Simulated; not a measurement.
Reactions of CH₄ClISi, SMILES `C[SiH](Cl)I`.

Gas-phase electronic energies from the program, PBE0-D4/def2-TZVP geometries. CCSD(T)/CBS is the MP2 limit (def2-TZVPP, def2-QZVPP) plus CCSD(T) − MP2 in def2-TZVPP, frozen cores. This one scheme is used for every species, atoms too. DFT in def2-TZVPP. B3LYP here is the variant with VWN-RPA as its local correlation; programs differ in this. Open shells (•) are unrestricted, without spin–orbit coupling. Spin–orbit coupling would lower the free atoms: a little for Cl. Elements past krypton have def2 core potentials. For Br, Ga, I, W outer-core shells are correlated without core-valence functions, so the limit isn't a true one: a few kJ/mol of doubt a bond, and 10 to 20 or more in all where bonds break to atoms. Scalar relativity is left out up to krypton. One conformer a species, not always the lowest.

```csv
reaction,CCSD/CBS(def2) (kJ/mol),MP2/CBS(def2) (kJ/mol),ωB97X-V (kJ/mol),B3LYP-D4 (kJ/mol)
`C[SiH](Cl)I` → `C[Si]Cl` + HI,282,311,288,269
`C[SiH](Cl)I` → Cl• + `C[SiH]I`•,463,499,471,448
`C[SiH](Cl)I` + `CB(Br)CF` → `C[SiH](I)CF` + `CB(Cl)Br`,33,32,31,30
`C[SiH](Cl)I` + CH₃NH₂ → `NC[SiH](Cl)I` + CH₄,10,7,8,5
`C[SiH](Cl)I` → `[CH2]` (triplet) + `Cl[SiH2]I`,480,509,501,484
`C[SiH](Cl)I` + H₂ → `Cl[SiH2]I` + CH₄,-15,-4,-14,-15
`C[SiH](Cl)I` + `[CH3][GaH][F]` → `C[SiH](C)I` + `[F][GaH][Cl]`,-27,-23,-31,-28
`C[SiH](Cl)I` + `OC(F)CF` → `F[SiH](Cl)I` + `CC(O)CF`,-145,-150,-132,-134
`C[SiH](Cl)I` + `[O]=[W]([OH])([F])=[S]` → `C[O][W](=[O])([F])=[S]` + `Cl[SiH2]I`,97,103,92,89
`C[SiH](Cl)I` + NH₃ → `C[SiH](N)Cl` + HI,26,37,21,21
```

(1) Give the CCSD(T)/CBS values in the same order. (Best estimate.)

Largest T1 diagnostic: 0.023, for `[O]=[W]([OH])([F])=[S]`.

Answers

(1) Computed: 284, 473, 31, 8, 492, -11, -26, -144, 97, 28 kJ/mol.

Wall times of runs on species here (2 to 12 atoms): PBE0-D4/def2-TZVPP single point (23 runs), 0.05 to 5.5 s each on 2 to 4 threads; PBE0-D4/def2-TZVP vibrational analysis (21 runs), 0.15 s to 3.5 min each on 2 to 4 threads, plus one NVIDIA H100 GPU for one of the runs. They ran on various AMD EPYC and Arm Neoverse processors (where recorded). Some hosts and some GPUs were shared, and the program was a development build.
